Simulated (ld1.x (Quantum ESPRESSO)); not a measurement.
**Scattering properties, ultrasoft potential for In**

| Quantity | Value |
| --- | --- |
| Element | indium (In) |
| Generator | ld1.x (Quantum ESPRESSO) 7.5 |
| Type | ultrasoft |
| Functional | PBE |
| Relativity | fully relativistic |
| Frozen core | [Kr] |
| Valence charge | 13 |
| Reference configuration | 4d10 5s2 5p0 (charge +1) |
| Partial waves | 5s (bound): rcut 1.65, rcutus 1.95 bohr; 5s channel at -0.5 Ry: rcut 1.65, rcutus 1.95 bohr; 5p (bound, empty): rcut 1.85, rcutus 2.15 bohr; 5p channel at 2.95 Ry: rcut 1.85, rcutus 2.15 bohr; 4d (bound): rcut 1.55, rcutus 1.75 bohr; 4d channel at -1.5 Ry: rcut 1.55, rcutus 1.75 bohr |
| Local potential | all-electron potential smoothed inside 1.60 bohr (lloc = -1) |
| Core correction | a·sin(br)/r model core inside 1.10 bohr |
| Augmentation charge | PSQ, inside the norm-conserving radii |

Open shells are filled in proportion to 2j + 1 (rel_dist='average').

The phase is arctan(r·u′/u) with u = r·R(r), unwrapped; energies in Ry, scanned from -4 to 5 Ry. A pole is an energy at which the radial function vanishes at the test radius. The pseudo phase is shifted by a multiple of π to meet the all-electron one at the reference energy, and phase errors are pseudo minus all-electron; the curves can meet again beyond the range given. Levels narrower than the energy grid can be missing from the lists of poles.

```json
{"channel": "s", "radius (bohr)": "2.34", "reference energy (Ry)": "-1.10", "poles, all-electron": "1.47", "poles, pseudo": "1.47", "unbroken range about the reference energy with phases within 0.05 rad": "the whole range", "phase error 1 Ry above the reference energy (rad)": "-0.000"}
{"channel": "p1/2", "radius (bohr)": "2.34", "reference energy (Ry)": "-0.64", "poles, all-electron": "2.78", "poles, pseudo": "2.78, 4.01", "unbroken range about the reference energy with phases within 0.05 rad": "below 3.9", "phase error 1 Ry above the reference energy (rad)": "-0.002"}
{"channel": "p3/2", "radius (bohr)": "2.34", "reference energy (Ry)": "-0.61", "poles, all-electron": "3.06", "poles, pseudo": "2.07, 3.06", "unbroken range about the reference energy with phases within 0.05 rad": "below 2.1", "phase error 1 Ry above the reference energy (rad)": "-0.005"}
{"channel": "d3/2", "radius (bohr)": "2.34", "reference energy (Ry)": "-1.95", "poles, all-electron": "-1.75", "poles, pseudo": "-1.75", "unbroken range about the reference energy with phases within 0.05 rad": "the whole range", "phase error 1 Ry above the reference energy (rad)": "+0.000"}
{"channel": "d5/2", "radius (bohr)": "2.34", "reference energy (Ry)": "-1.89", "poles, all-electron": "-1.67", "poles, pseudo": "-1.67", "unbroken range about the reference energy with phases within 0.05 rad": "the whole range", "phase error 1 Ry above the reference energy (rad)": "-0.000"}
```

Note: ghost state, extra bound levels that the all-electron valence spectrum of the same l lacks: s at -78.4 eV. A true bound ghost makes a file unfit for plane-wave use.

Phases in the d3/2 channel:

```json
{"E (Ry)": "-4.00", "all-electron": "1.328", "pseudo": "1.328"}
{"E (Ry)": "-3.76", "all-electron": "1.316", "pseudo": "1.316"}
{"E (Ry)": "-3.52", "all-electron": "1.301", "pseudo": "1.301"}
{"E (Ry)": "-3.28", "all-electron": "1.282", "pseudo": "1.282"}
{"E (Ry)": "-3.04", "all-electron": "1.256", "pseudo": "1.256"}
{"E (Ry)": "-2.80", "all-electron": "1.216", "pseudo": "1.216"}
{"E (Ry)": "-2.56", "all-electron": "1.142", "pseudo": "1.142"}
{"E (Ry)": "-2.32", "all-electron": "0.944", "pseudo": "0.944"}
{"E (Ry)": "-2.08", "all-electron": "-0.355", "pseudo": "-0.355"}
{"E (Ry)": "-1.84", "all-electron": "-1.475", "pseudo": "-1.475"}
{"E (Ry)": "-1.60", "all-electron": "-1.657", "pseudo": "-1.657"}
{"E (Ry)": "-1.36", "all-electron": "-1.732", "pseudo": "-1.732"}
{"E (Ry)": "-1.12", "all-electron": "-1.780", "pseudo": "-1.780"}
{"E (Ry)": "-0.88", "all-electron": "-1.818", "pseudo": "-1.818"}
{"E (Ry)": "-0.64", "all-electron": "-1.854", "pseudo": "-1.854"}
{"E (Ry)": "-0.40", "all-electron": "-1.891", "pseudo": "-1.891"}
{"E (Ry)": "-0.16", "all-electron": "-1.931", "pseudo": "-1.931"}
{"E (Ry)": "0.08", "all-electron": "-1.979", "pseudo": "-1.979"}
{"E (Ry)": "0.32", "all-electron": "-2.038", "pseudo": "-2.038"}
{"E (Ry)": "0.56", "all-electron": "-2.115", "pseudo": "-2.115"}
{"E (Ry)": "0.80", "all-electron": "-2.220", "pseudo": "-2.220"}
{"E (Ry)": "1.04", "all-electron": "-2.370", "pseudo": "-2.369"}
{"E (Ry)": "1.28", "all-electron": "-2.592", "pseudo": "-2.591"}
{"E (Ry)": "1.52", "all-electron": "-2.915", "pseudo": "-2.913"}
{"E (Ry)": "1.76", "all-electron": "-3.318", "pseudo": "-3.315"}
{"E (Ry)": "2.00", "all-electron": "-3.697", "pseudo": "-3.694"}
{"E (Ry)": "2.24", "all-electron": "-3.977", "pseudo": "-3.974"}
{"E (Ry)": "2.48", "all-electron": "-4.166", "pseudo": "-4.163"}
{"E (Ry)": "2.72", "all-electron": "-4.294", "pseudo": "-4.291"}
{"E (Ry)": "2.96", "all-electron": "-4.384", "pseudo": "-4.382"}
{"E (Ry)": "3.20", "all-electron": "-4.451", "pseudo": "-4.449"}
{"E (Ry)": "3.44", "all-electron": "-4.502", "pseudo": "-4.500"}
{"E (Ry)": "3.68", "all-electron": "-4.542", "pseudo": "-4.540"}
{"E (Ry)": "3.92", "all-electron": "-4.575", "pseudo": "-4.574"}
{"E (Ry)": "4.16", "all-electron": "-4.603", "pseudo": "-4.601"}
{"E (Ry)": "4.40", "all-electron": "-4.627", "pseudo": "-4.625"}
{"E (Ry)": "4.64", "all-electron": "-4.648", "pseudo": "-4.646"}
{"E (Ry)": "4.88", "all-electron": "-4.666", "pseudo": "-4.664"}
```

Time and hardware: the run behind this took 1.6 s (wall time) on one thread (processor not recorded).
